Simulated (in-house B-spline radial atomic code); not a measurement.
# Pa VII (Pa6+): 2s2 2p6 3s2 3p6 3d10 4s2 4p6 4d10 4f14 5s2 5p6 5d10 5f1 6s2 6p6 (with a hole in an inner shell)

Method: Dirac-Hartree-Fock, average of configuration, Fermi nucleus of rms radius 5.69952 fm. Calculated with a B-spline radial code for spherical atoms.

Effective charges: Z_r = [3n² - l(l+1)]/(2<r>) from the radius, Z_e = n√(-2ε) from the energy, and Slater's rules. Values are occupation-weighted means over j. An effective charge above Z reflects the relativistic contraction of the inner shells.

```
shell  electrons   ε (eV)  <r> (bohr)     Z_r    Z_e  Slater
   2s          2   -22222     0.05649  106.21  80.83   88.55
   2p          6   -19087     0.05213   95.92  74.91   88.55
   3s          2  -5788.3      0.1464   92.23  61.88   81.75
   3p          6  -4870.9      0.1487   84.07  56.76   81.75
   3d         10  -3877.3      0.1365   76.92  50.64   71.85
   4s          2  -1588.6      0.3174   75.62  43.22   65.25
   4p          6  -1274.3      0.3368   68.29  38.71   65.25
   4d         10  -896.57      0.3506   59.90  32.47   53.85
   4f         14  -511.35      0.3466   51.93  24.52   42.45
   5s          2  -429.08      0.6614   56.70  28.08   35.35
   5p          6   -325.2      0.7302   49.99  24.44   35.35
   5d         10  -194.28      0.8505   40.56  18.89   21.85
   6s          2  -127.08       1.397   38.67  18.34   14.40
   6p          6  -94.993       1.599   33.14  15.85   14.40
   5f          1  -82.026       1.158   27.20  12.28   15.00
```

The least bound orbital is 5f7/2 at -81.53 eV, while the most diffuse is 6p3/2 (<r> = 1.651 bohr against 1.166 bohr): energy order and size order differ.

Spin-orbit splittings of the orbital energies (j = l + 1/2 above j = l - 1/2 when positive): 2p 3925 eV, 3p 915.6 eV, 3d 189.2 eV, 4p 243.1 eV, 4d 46.35 eV, 4f 12.05 eV, 5p 58.58 eV, 5d 9.382 eV, 6p 12.71 eV, 5f 1.153 eV.

The density falls to 0.001 bohr⁻³ at 3.168 bohr; Σ<r²> = 40.567 bohr² gives, by the non-relativistic formula and without the paramagnetism of open shells, a Langevin diamagnetic susceptibility of -32.13×10⁻⁶ cm³/mol.

Time and hardware: the calculation behind this took 1.7 s on one thread (processor not recorded).
